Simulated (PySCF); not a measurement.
Mean polarisability (bohr³) of eight silicon and germanium compounds: PBE beside M06-2X, computed with PySCF for isolated molecules in the bases named; differences from unrounded values. The eight are the first of their class met in an unordered collection, after screening for sound electronic states; none was chosen by its value. Each molecule has one DFT geometry for both levels.

```tsv
molecule	basis	M06-2X	PBE	difference
C3H7NSi2, SMILES [SiH3]C1=C[SiH2]N=C1	def2-TZVP	89.7	95.3	5.6
C₂H₉FOSi₂, SMILES [SiH2](OC[SiH2]C)F	def2-TZVP	77.1	82.0	4.9
CH7FOSi2, SMILES C[Si@@H](F)O[SiH3]	def2-TZVP	62.1	66.3	4.2
Si(OH)3(SiH3) (H6O3Si2), SMILES [Si]([SiH3])(O)(O)O	def2-TZVP	62.6	67.4	4.7
Si(Cl)(F)2(SeH) (ClF₂HSeSi), SMILES F[Si](F)(Cl)[SeH]	def2-TZVP	57.5	60.3	2.8
F2H5NOSi2, SMILES O([SiH2]N)[SiH](F)F	def2-TZVP	54.3	58.8	4.5
C4H10Si2, SMILES C=C[Si@H]1CC[SiH2]1	def2-TZVP	104.4	109.0	4.7
C4H11NSi, SMILES C/C=C/[Si@H](C)N	def2-TZVP	83.0	87.5	4.4
```

PBE lies below M06-2X in 0 and above it in 8 of the eight; the mean signed difference is 4.5 and the largest 5.6 bohr³.
